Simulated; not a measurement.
All-electron atom: Pa XXII in [Xe] 4f14 5d2.

All-electron calculation, scalar-relativistic Kohn-Sham, r2SCAN, spin-polarised, spherical densities, finite nucleus; open shells are filled with parallel spins first (spin-orbit coupling, left out, can overturn this in heavy ions); meta-GGA in the generalised Kohn-Sham scheme; Fermi nuclear charge, rms radius 5.6995 fm. Program: a radial shooting solver on a logarithmic mesh with Libxc functionals.

Energy parts (Ry):
part                        energy
total                  -54073.1960
kinetic                 63288.3261
electron-nucleus      -134162.1316
Hartree                 17690.5494
exchange-correlation     -889.9399

Orbitals (lengths in bohr, moments of r in powers of bohr):
| orbital | occ. | eigenvalue (Ry) | <r> |
|---|---|---|---|
| 1s down | 1 | -8341.713 | 0.01388 |
| 1s up | 1 | -8341.712 | 0.01388 |
| 2s up | 1 | -1584.322 | 0.05825 |
| 2s down | 1 | -1584.263 | 0.05825 |
| 2p up | 3 | -1327.499 | 0.05412 |
| 2p down | 3 | -1327.450 | 0.05412 |
| 3s up | 1 | -425.0970 | 0.1501 |
| 3s down | 1 | -425.0853 | 0.1501 |
| 3p up | 3 | -353.3018 | 0.1541 |
| 3p down | 3 | -353.2858 | 0.1541 |
| 3d up | 5 | -289.7430 | 0.1401 |
| 3d down | 5 | -289.7049 | 0.1402 |
| 4s up | 1 | -133.0233 | 0.3249 |
| 4s down | 1 | -132.9786 | 0.3249 |
| 4p up | 3 | -109.3739 | 0.3486 |
| 4p down | 3 | -109.3361 | 0.3487 |
| 4d up | 5 | -85.07358 | 0.3612 |
| 4d down | 5 | -85.02383 | 0.3612 |
| 4f up | 7 | -59.26785 | 0.3562 |
| 4f down | 7 | -59.20872 | 0.3559 |
| 5s up | 1 | -53.47805 | 0.6560 |
| 5s down | 1 | -53.22848 | 0.6545 |
| 5p up | 3 | -45.59410 | 0.7179 |
| 5p down | 3 | -45.29568 | 0.7162 |
| 5d up | 2 | -36.79001 | 0.7902 |
| 5d down | 0 | -36.44486 | 0.7879 |

The highest occupied level is 5d up at -500.55 eV. The density falls to 0.001 e/bohr^3 at r = 1.71 bohr. For comparison, the ionisation energy in NIST's Atomic Spectra Database is 518 eV (theoretical). In exact Kohn-Sham theory the highest level is minus the ionisation energy, but local and semilocal functionals leave it too shallow, through self-interaction and a potential that decays too fast; potentials with the right tail come closer. Spin moment in Bohr magnetons: 2. The electron density at the nucleus is 6.295e+06 e/bohr^3 (large components only). The spin density at the nucleus is -54.92 e/bohr^3 (1s -0.57, 2s -17.33, 3s 4.50, 4s 25.58, 5s -67.09).

Timing: the calculation behind this took 0.26 s of wall time on one thread (processor not recorded).
